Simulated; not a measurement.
Values are calculated unless marked as measured or tabulated.
Problem. The mean radii <r> (bohr) of the occupied orbitals of an atom or ion are listed with their occupations. Code: a radial shooting solver on a logarithmic mesh with Libxc functionals. Model: Dirac Kohn-Sham, PBE, spin-unpolarised, spherical densities, finite nucleus; Fermi nuclear charge, rms radius of each element as measured or else 0.836 A^(1/3) + 0.57 fm.

orbital  occ.      <r>
1s1/2       2  0.01240
2s1/2       2  0.05117
2p1/2       2  0.04100
2p3/2       4  0.05208
3s1/2       2   0.1336
3p1/2       2   0.1250
3p3/2       4   0.1448
3d3/2       4   0.1244
3d5/2       6   0.1301
4s1/2       2   0.2887
4p1/2       2   0.2858
4p3/2       4   0.3240
4d3/2       4   0.3182
4d5/2       6   0.3293
4f5/2       6   0.3132
4f7/2       8   0.3185
5s1/2       2   0.5903
5p1/2       2   0.6092
5p3/2       4   0.6899
5d3/2       4   0.7586
5d5/2       6   0.7865
6s1/2       2    1.301
6p1/2       2    1.448
6p3/2       3    1.708
5f5/2       6    1.152
5f7/2       4    1.192
7s1/2       2    3.419
6f5/2       1    16.73

Name the element and its charge. Open shells, if any, fill j = l - 1/2 first.

Solution. Z = 98, californium, charge 0: Cf in [Hg] 5f10 6p5 7s2 6f1. The 1s radius gives Z: for a bare nucleus <r> = (2 gamma + 1)/(2Z) with gamma = sqrt(1 - (Z/c)^2), 0.01223 bohr for Z = 98, and screening makes it slightly larger (0.01240 here). The occupations add up to 98, and the charge is Z minus that.

The calculation behind this took 0.34 s (wall time) on one thread (processor not recorded).
